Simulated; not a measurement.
Species: Cf3+. Configuration: [Rn] 5f9. Calculated with a radial shooting solver on a logarithmic mesh with Libxc functionals: Dirac Kohn-Sham, revPBE, spin-unpolarised, spherical densities, finite nucleus; open shells fill j = l - 1/2 first; Fermi nuclear charge, rms radius 5.84 fm (estimated from 0.836 A^(1/3) + 0.57 fm).

Spin-orbit splittings of the eigenvalues, e(l+1/2) - e(l-1/2), with zeta = 2 splitting/(2l+1) and mean radii in bohr:

shell  occ.  splitting (eV)  zeta (eV)  <r> j=l-1/2  <r> j=l+1/2
2p        6            5266       3510      0.04100      0.05209
3p        6            1233      822.2       0.1250       0.1448
3d       10               ?          ?       0.1244       0.1301
4p        6           331.7      221.1       0.2858       0.3239
4d       10           59.54      23.81       0.3182       0.3292
4f       14           16.32      4.662       0.3131       0.3184
5p        6           84.23      56.15       0.6089       0.6893
5d       10           12.55      5.019       0.7571       0.7847
5f        9           1.729     0.4941        1.114        1.146
6p        6           13.82      9.213        1.429        1.666
6d        0           1.058     0.4233        2.312        2.412

Estimate the 3d splitting.

Answer. 240.6 eV (zeta = 96.24 eV).

Cost: the run behind this took 0.2 s on one thread (processor not recorded).
